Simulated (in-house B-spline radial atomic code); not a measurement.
Successive ionisation energies of roentgenium; each step leads to the configuration of the next row (after the last: [Kr] 4d10 4f11). NIST's values go from ground level to ground level; the uncertainty of those that are theory runs from under 0.1 % in few-electron ions to several per cent in heavy many-electron ones. Computed with an all-electron radial atomic-structure program (B-spline basis): non-relativistic Hartree-Fock, average of the configuration, point nuclei.

For ions that NIST doesn't list, the configuration is carried over from the isoelectronic series.

This level leaves out relativity, spin-orbit splitting included, which matters for heavy ions.

| ion | configuration | ionisation energy (eV) | highest orbital | largest mean radius (bohr) |
| --- | --- | --- | --- | --- |
| Rg40+ | [Xe] 4f14 5d3 | 1447.5 | 5d | 0.53223 |
| Rg41+ | [Xe] 4f14 5d2 | 1490.8 | 5d | 0.52926 |
| Rg42+ | [Xe] 4f14 5d1 | 1534.4 | 5d | 0.52634 |
| Rg43+ | [Xe] 4f14 | ? | ? | ? |
| Rg44+ | [Kr] 4d10 4f14 5s2 5p5 | 1775.4 | 5p | 0.51405 |
| Rg45+ | [Kr] 4d10 4f14 5s2 5p4 | 1819.9 | 5p | 0.5118 |
| Rg46+ | [Kr] 4d10 4f14 5s2 5p3 | 1864.7 | 5p | 0.50957 |
| Rg47+ | [Kr] 4d10 4f14 5s2 5p2 | 1909.8 | 5p | 0.50737 |
| Rg48+ | [Kr] 4d10 4f14 5s2 5p1 | 1955.2 | 5p | 0.50519 |
| Rg49+ | [Kr] 4d10 4f14 5s2 | ? | ? | ? |
| Rg50+ | [Kr] 4d10 4f14 5s1 | ? | ? | ? |
| Rg51+ | [Kr] 4d10 4f14 | 2995.0 | 4f | 0.28022 |
| Rg52+ | [Kr] 4d10 4f13 | 3085.9 | 4f | 0.27919 |
| Rg53+ | [Kr] 4d10 4f12 | 3177.8 | 4f | 0.27816 |

Fill in the row of Rg43+.

ionisation energy (eV): 1731.2; highest orbital: 5p; largest mean radius (bohr): 0.51663.

Fill in the row of Rg49+.

ionisation energy (eV): 2077.4; highest orbital: 5s; largest mean radius (bohr): 0.50038.

Fill in the row of Rg50+.

ionisation energy (eV): 2125.7; highest orbital: 5s; largest mean radius (bohr): 0.49811.

Time and hardware: 15 timed runs behind this took 0.05 to 0.22 s of wall time each (median 0.08 s), on one thread (processor not recorded).
